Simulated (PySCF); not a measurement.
**How methods differ on the ionisation energy of Bk⁹³⁺**

Bk⁹³⁺ [He] 2s2 (1S) → Bk⁹⁴⁺ [He] 2s1 (2S), as a difference of total energies. Computed with PySCF 2.14 in an even-tempered Gaussian basis (18 s from 89 bohr⁻², ratio 2.2; 8 p from 140 bohr⁻², ratio 2.4; 5 d from 410 bohr⁻², ratio 2.4; 5 f from 610 bohr⁻², ratio 2.4; 4 g from 910 bohr⁻², ratio 2.4), with scalar relativity by spin-free X2C-1e. Correlated levels: nothing frozen; virtual orbitals above 40 to 60 times the deepest correlated orbital energy dropped. The calculations carry no spin-orbit coupling.

| method | ionisation energy (eV) |
| --- | --- |
| UHF | 37027.9 |
| LDA | 37009.0 |
| PBE | 37044.2 |
| PBE0 | 37040.5 |
| r2SCAN | 37025.7 |
| M06-L | 37021.5 |
| M06 | 37029.0 |
| MP2 (all electrons) | 37031.5 |
| SCS-MP2 (all electrons) | 37032.2 |

**Question.** How much does correlation contribute at MP2 (all electrons)?

**Answer.** 37031.5 − (37027.9) = 3.6 eV, measured against UHF.

For this ion Breit and QED terms and the two-electron picture change, all absent here, outweigh the differences among the correlated methods.

For comparison: 37000 ± 400 eV (theoretical estimate listed by NIST; NIST Atomic Spectra Database, ionization energies).
